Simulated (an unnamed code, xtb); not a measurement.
C5H5BrF2: 10 structures ranked

10 gas-phase structures of C5H5BrF2, from a drawn sample of its isomers (lower ones may exist). Each was relaxed with GFN2-xTB; where two conformers were screened, the lower at r2SCAN-D4/def2-SVP is listed:

A. `F[C@@H]1C[C@@]12[C@H](F)[C@H]2Br`, a singlet
B. `FC(F)[C@@H]1C=C(Br)C1`, a singlet
C. `C=C1[C@@H](F)C(Br)[C@@H]1F`, a singlet
D. `F/C(Br)=C(\F)C1CC1`, a singlet
E. `F[C@@H]1C/C(=C\Br)[C@H]1F`, a singlet
F. `FC(F)CC#CCBr`, a singlet
G. `C=C1C[C@]1(Br)C(F)F`, a singlet
H. `C=C/C(=C\Br)C(F)F`, a singlet
I. `C#C[C@H](Br)CC(F)F`, a singlet
J. `C=C[C@H](Br)C=C(F)F`, a singlet

**Question.** Which do you expect lowest at r2SCAN-D4/def2-SVP, and how would the others follow?

**Answer.** Calculated order at r2SCAN-D4/def2-SVP: H (0.0), B (3.7), J (4.6), E (9.5), D (14.8), F (14.9), G (15.2), C (15.5), I (18.8), A (27.6) kcal/mol. Less than 1 kcal/mol parts B and J; D and F; F and G; G and C, so the order within those pairs means little.

Energies above the lowest of each column, in kcal/mol; the last columns are at PBE-D3(BJ)/def2-SVP geometries and were run for some of them only (a dash: not run or not comparable):

| structure | GFN2-xTB | HF/STO-3G | r2SCAN-D4/def2-SVP | PBE-D3(BJ)/def2-SVP | CCSD(T)/def2-SVP + ΔMP2/def2-TZVPP |
| --- | --- | --- | --- | --- | --- |
| H | 10.1 | 20.1 | 0.0 | 0.0 | 0.0 |
| B | 4.7 | 2.8 | 3.7 | 2.7 | 4.5 |
| J | 12.4 | 18.7 | 4.6 | 3.5 | 6.3 |
| E | 0.0 | 0.0 | 9.5 | 6.8 | 9.5 |
| D | 10.8 | 12.8 | 14.8 | 13.6 | – |
| F | 12.8 | 17.9 | 14.9 | 15.1 | – |
| G | 16.5 | 29.2 | 15.2 | – | – |
| C | 8.2 | 6.8 | 15.5 | – | – |
| I | 18.6 | 24.9 | 18.8 | – | – |
| A | 15.1 | 25.1 | 27.6 | – | – |

CCSD(T)/def2-SVP + ΔMP2/def2-TZVPP puts H lowest of those it was run on; GFN2-xTB picks E, HF/STO-3G picks E. Flexible structures stand in one conformer each, not always the lowest. Frequencies (GFN2-xTB) were run for B, E, H, J alone. ΔMP2 is the change of the MP2 energy from the smaller to the larger basis.

Over these structures GFN2-xTB departs from r2SCAN-D4/def2-SVP by 5.5 kcal/mol on average once a common shift is removed. The r2SCAN-D4/def2-SVP energy: about 1.9 s on a shared host (unnamed code, xtb 6.7.1).

Hardware for the timed runs behind this: 4 threads of Arm Neoverse V2. The machines were shared, and the unnamed code was a development build.
